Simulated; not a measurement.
An input meant for C₄H₁₀CuNS⁻, that is Cu(THT)(NH2) with one electron more (charge -1, doublet; atoms displaced at random, 0.15 Å in each coordinate).

```yaml
crystal:
  periodic: [false, false, false]
  atoms:
    - {symbol: Cu, position_ang: [0.070002, 1.585442, -1.626260]}
    - {symbol: S, position_ang: [-0.014809, 1.327759, 0.528947]}
    - {symbol: C, position_ang: [1.567588, 0.241321, 0.818120]}
    - {symbol: C, position_ang: [0.564611, -1.061048, 1.450903]}
    - {symbol: C, position_ang: [-0.696812, -1.455823, 0.447704]}
    - {symbol: C, position_ang: [-1.412294, 0.060881, 0.883685]}
    - {symbol: H, position_ang: [2.069004, 0.506124, 1.874813]}
    - {symbol: H, position_ang: [2.111594, 0.025110, 0.067000]}
    - {symbol: H, position_ang: [1.303102, -1.702985, 1.148304]}
    - {symbol: H, position_ang: [0.481165, -1.030249, 2.524634]}
    - {symbol: H, position_ang: [-0.503501, -1.292209, -0.507449]}
    - {symbol: H, position_ang: [-1.276608, -1.915673, 1.204417]}
    - {symbol: H, position_ang: [-2.021746, 0.266026, 0.009512]}
    - {symbol: H, position_ang: [-1.752047, 0.369859, 1.549230]}
    - {symbol: D, position_ang: [-0.042544, 1.173430, -3.419825]}
    - {symbol: H, position_ang: [0.416904, 0.504607, -4.150892]}
    - {symbol: H, position_ang: [0.227217, 2.245850, -3.709811]}
basis:
  gaussian: {orbitals: def2-mTZVP}
total_charge: -1
magnetization: {spin_polarized: true, initial_magnetization: 1}
hamiltonian: {xc: {name: wPBEh}}
```

```sh
$ dft run in.yaml --threads 4 --pin off --events-out ev --progress --plain --max-ram 4787MiB
```

It prints (some lines left out):

```
Error: YAML parse error: error: line 18 column 16: `D` is not an element symbol (H … Og, case-exact)
16 |     - {symbol: H, position_ang: [-2.021746, 0.266026, 0.009512]}
17 |     - {symbol: H, position_ang: [-1.752047, 0.369859, 1.549230]}
18 |     - {symbol: D, position_ang: [-0.042544, 1.173430, -3.419825]}
19 |     - {symbol: H, position_ang: [0.416904, 0.504607, -4.150892]}
20 |     - {symbol: H, position_ang: [0.227217, 2.245850, -3.709811]}
```

Q: What is wrong with this run?

A: An element symbol is wrong. The program refused the input.

Time and hardware: the run behind this (17 atoms in its input) lasted 0.05 s of wall time on 4 threads of Arm Neoverse V1. The host was shared, so the time is rough. The program was a development build.
